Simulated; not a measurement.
The aim was a calculation of H$_{2}$Se, charge -1, doublet, at the geometry of the source list (a state made from the parent by changing its charge; the spin is typed, not shown lowest) (a gas-phase anion, which may not be bound at this level) with R2SCAN/def2-TZVP.

Input for the program:
Input:
```yaml
crystal:
  periodic: [false, false, false]
  atoms:
    - {symbol: Se, position_ang: [-0.00260000, 0.66900000, 0.00000000]}
    - {symbol: H, position_ang: [-1.03130000, -0.33780000, 0.00000000]}
    - {symbol: H, position_ang: [1.03390000, -0.33120000, -0.00000000]}
basis:
  gaussian:
  orbitals: def2-TZVP
hamiltonian:
  xc: r2scan
total_charge: -1
magnetization: {spin_polarized: true, initial_magnetization: 1}
```

The log (banner, timings and long lists left out):

```
Error: YAML parse error: error: line 8 column 11: `gaussian:` is empty; name the basis at `orbitals`, or remove the key
  --> <input>:8:11
   |
 6 |     - {symbol: H, position_ang: [1.03390000, -0.33120000, -0.00000000]}
 7 | basis:
 8 |   gaussian:
   |           ^ `gaussian:` is empty; name the basis at `orbitals`, or remove the key
 9 |   orbitals: def2-TZVP
10 | hamiltonian:
   |
```

Q: Find the mistake and give the fix.

A: The block under gaussian lost its indent. The program stops before any SCF cycle: `Error: YAML parse error: error: line 8 column 11: 'gaussian:' is empty; name the basis at 'orbitals', or remove the key`. Mend: indent orbitals under gaussian.
Input:
```diff
   gaussian:
-  orbitals: def2-TZVP
+    orbitals: def2-TZVP
 hamiltonian:
```
The mended run converges to -2402.65218 Eh.
